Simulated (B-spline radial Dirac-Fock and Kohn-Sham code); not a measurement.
## Scattering functions of Es⁵²⁺

System: einsteinium as Es⁵²⁺, [Kr] 4d10 4f1.

These are calculated numbers from a radial finite-basis atomic code; the model is Dirac-Fock orbitals of the configuration average with a finite nucleus. f₀ is the Fourier transform of the spherical electron density, S the Waller-Hartree incoherent function, and s = sin θ/λ.

```
s (Å⁻¹)      f₀       S
      0  47.000   0.000
   0.05  46.961   0.031
    0.1  46.844   0.125
   0.15  46.651   0.280
    0.2  46.382   0.494
   0.25  46.040   0.765
    0.3  45.627   1.090
   0.35  45.147   1.464
    0.4  44.602   1.884
   0.45  43.997   2.345
    0.5  43.337   2.843
    0.6  41.867   3.928
    0.7  40.232   5.102
    0.8  38.474   6.329
    0.9  36.635   7.579
      1  34.757   8.829
    1.1  32.877  10.060
    1.2  31.029  11.262
    1.4  27.541  13.559
    1.6  24.457  15.710
    1.8  21.852  17.730
      2  19.728  19.630
    2.5  16.102  23.839
      3  13.840  27.205
    3.5  12.005  29.812
      4  10.291  31.877
      5   7.459  35.048
      6   5.775  37.435
```

f₀ starts at the number of electrons, 47, and has fallen to half at s ≈ 1.67 Å⁻¹. The sum of ⟨r²⟩ over the electrons is 2.118 bohr².
